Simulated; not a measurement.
Isolated molecules relaxed with PBE0-D4/def2-TZVP; ΔE leaves out vibrations. CCSD(T)/CBS adds triple-zeta CCSD(T) − MP2 to the extrapolated MP2 energy (def2 sets, frozen cores). DFT in def2-TZVPP. B3LYP here is the variant with VWN-RPA as its local correlation; programs differ in this. def2 core potentials past Kr. For Se, Te outer-core shells are correlated without core-valence functions, which leaves a few kJ/mol of doubt a bond. Scalar relativity is left out up to krypton. Each species was taken in one conformer, which may not be the lowest.

Consider the redistribution: `[CH3][AlH][TeH]` + `O=C([SiH3])[SeH]` → `[CH3][AlH][Te][SiH3]` + `O=C[SeH]`.

```json
{"level": "PBE-D4", "ΔE (kJ/mol)": "-69.2", "difference from CCSD(T)/CBS": "2.4"}
{"level": "r2SCAN-D4", "ΔE (kJ/mol)": "-70.1", "difference from CCSD(T)/CBS": "1.5"}
{"level": "PBE0-D4", "ΔE (kJ/mol)": "-75.8", "difference from CCSD(T)/CBS": "-4.2"}
{"level": "B3LYP-D4", "ΔE (kJ/mol)": "-66.9", "difference from CCSD(T)/CBS": "4.7"}
{"level": "ωB97X-V", "ΔE (kJ/mol)": "-71.4", "difference from CCSD(T)/CBS": "0.2"}
{"level": "ωB97M-V", "ΔE (kJ/mol)": "-70.7", "difference from CCSD(T)/CBS": "0.9"}
{"level": "B2PLYP", "ΔE (kJ/mol)": "-67.5", "difference from CCSD(T)/CBS": "4.1"}
{"level": "PBE", "ΔE (kJ/mol)": "-67.1", "difference from CCSD(T)/CBS": "4.5"}
{"level": "PBE0", "ΔE (kJ/mol)": "-73.7", "difference from CCSD(T)/CBS": "-2.1"}
{"level": "B3LYP", "ΔE (kJ/mol)": "-63.6", "difference from CCSD(T)/CBS": "8.0"}
{"level": "HF/def2-TZVPP", "ΔE (kJ/mol)": "-75.2", "difference from CCSD(T)/CBS": "-3.6"}
{"level": "CCSD(T)/def2-TZVPP", "ΔE (kJ/mol)": "-68.7", "difference from CCSD(T)/CBS": "2.9"}
{"level": "HF/def2-QZVPP", "ΔE (kJ/mol)": "-74.7", "difference from CCSD(T)/CBS": "-3.1"}
{"level": "HF/CBS(def2)", "ΔE (kJ/mol)": "-74.6", "difference from CCSD(T)/CBS": "-3.0"}
{"level": "MP2/CBS(def2)", "ΔE (kJ/mol)": "-80.2", "difference from CCSD(T)/CBS": "-8.6"}
{"level": "CCSD/CBS(def2)", "ΔE (kJ/mol)": "-72.9", "difference from CCSD(T)/CBS": "-1.3"}
{"level": "CCSD(T)/CBS", "ΔE (kJ/mol)": "-71.6", "difference from CCSD(T)/CBS": "0"}
```

Largest T1 diagnostic among the species: 0.015.

From PBE to PBE0 (25 % exact exchange), in def2-TZVPP and without D4, ΔE moves by −6.7 kJ/mol. The D4 term adds −3.3 kJ/mol with B3LYP and −2.0 kJ/mol with PBE0; it sums over pairs of atoms, weighted by their polarisabilities, and B3LYP, whose exchange is more repulsive, gets the larger term.

CCSD(T)/CBS has its own doubt, a few kJ/mol and more with outer-core shells, so smaller differences from it don't rank the levels.

Wall times of runs on species here (5 to 11 atoms): PBE-D4/def2-TZVPP single point (4 runs), 1.9 to 3.3 s each on 2 to 4 threads; B3LYP-D4/def2-TZVPP single point (4 runs), 3.4 to 8 s each on 2 to 4 threads; wB97X-V/def2-TZVPP single point (4 runs), 6.5 to 12 s each on 2 to 4 threads; wB97M-V/def2-TZVPP single point (4 runs), 9.5 to 18 s each on 2 to 4 threads; PBE0-D4/def2-TZVP relaxation (4 runs), 20 to 38 s each on 2 to 4 threads; PBE0-D4/def2-TZVP vibrational analysis (2 runs), 69 s to 1.9 min each on 2 threads. They ran on various Arm Neoverse processors. The hosts were shared, so the times are rough. The program was a development build.
